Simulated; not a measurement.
Results of a calculation; reference values are marked as such.
All-electron atom: Po35+ in [Kr] 4d10 4f3.

Level of theory: non-relativistic Kohn-Sham, PBE, spin-polarised, spherical densities, point nucleus; open shells are filled with parallel spins first (spin-orbit coupling, left out, can overturn this in heavy ions); relativity is left out, which matters for an element this heavy (a radial shooting solver on a logarithmic mesh with Libxc functionals).

Energy parts (hartree):
| part | energy |
|---|---|
| total | -20013.3974 |
| kinetic | 20010.4806 |
| electron-nucleus | -45048.0930 |
| Hartree | 5346.4687 |
| exchange-correlation | -322.2537 |

Orbitals (lengths in bohr, moments of r in powers of bohr; <r^-3> diverges for s and p1/2):
| orbital | occ. | eigenvalue (hartree) | <r> | <r^4> | <r^-3> | <r^2> |
|---|---|---|---|---|---|---|
| 1s up | 1 | -3102.189 | 0.01801 | 4.734e-07 | - | 0.0004336 |
| 1s down | 1 | -3102.189 | 0.01801 | 4.734e-07 | - | 0.0004336 |
| 2s up | 1 | -566.9218 | 0.07569 | 0.00007537 | - | 0.006711 |
| 2s down | 1 | -566.9107 | 0.07569 | 0.00007535 | - | 0.006711 |
| 2p up | 3 | -548.2189 | 0.06391 | 0.00004701 | 21140 | 0.004942 |
| 2p down | 3 | -548.2126 | 0.06390 | 0.00004700 | 21140 | 0.004941 |
| 3s up | 1 | -173.7256 | 0.1889 | 0.002430 | - | 0.04058 |
| 3s down | 1 | -173.5173 | 0.1887 | 0.002425 | - | 0.04053 |
| 3p up | 3 | -164.8941 | 0.1795 | 0.002126 | 4736 | 0.03718 |
| 3p down | 3 | -164.7067 | 0.1794 | 0.002121 | 4745 | 0.03714 |
| 3d up | 5 | -148.4562 | 0.1563 | 0.001384 | 848.2 | 0.02841 |
| 3d down | 5 | -148.3245 | 0.1561 | 0.001379 | 849.7 | 0.02836 |
| 4s up | 1 | -72.30182 | 0.3874 | 0.03944 | - | 0.1684 |
| 4s down | 1 | -72.10530 | 0.3879 | 0.03960 | - | 0.1687 |
| 4p up | 3 | -68.33506 | 0.3852 | 0.03972 | 1372 | 0.1676 |
| 4p down | 3 | -68.13618 | 0.3857 | 0.03990 | 1366 | 0.1680 |
| 4d up | 5 | -61.11182 | 0.3766 | 0.03871 | 232.2 | 0.1620 |
| 4d down | 5 | -60.90156 | 0.3772 | 0.03895 | 230.9 | 0.1625 |
| 4f up | 3 | -51.76604 | 0.3504 | 0.03143 | 61.02 | 0.1400 |
| 4f down | 0 | -51.51335 | 0.3512 | 0.03178 | 60.84 | 0.1407 |

The highest occupied level is 4f up at -1408.6 eV. The spin density at the nucleus is -3.848 e/bohr^3 (1s 0.013, 2s -1.365, 3s -8.317, 4s 5.820). The density falls to 0.001 e/bohr^3 at r = 1.08 bohr. The electron density at the nucleus is 4.263e+05 e/bohr^3. Spin moment in Bohr magnetons: 3. For comparison, the ionisation energy in NIST's Atomic Spectra Database is 1440 eV (theoretical). In exact Kohn-Sham theory the highest level is minus the ionisation energy; the functional's error, spin-orbit coupling or QED terms that a run lacks, the filling of open shells and the uncertainty of a tabulated value can all part the two. Summed over all electrons, <r^2> = 4.018 bohr^2, which gives a Langevin (diamagnetic) susceptibility term of -3.18 x 10^-6 cm^3/mol. Virial ratio -V/T = 2.00015.

Cost: the calculation behind this took 0.15 s on one thread (processor not recorded).
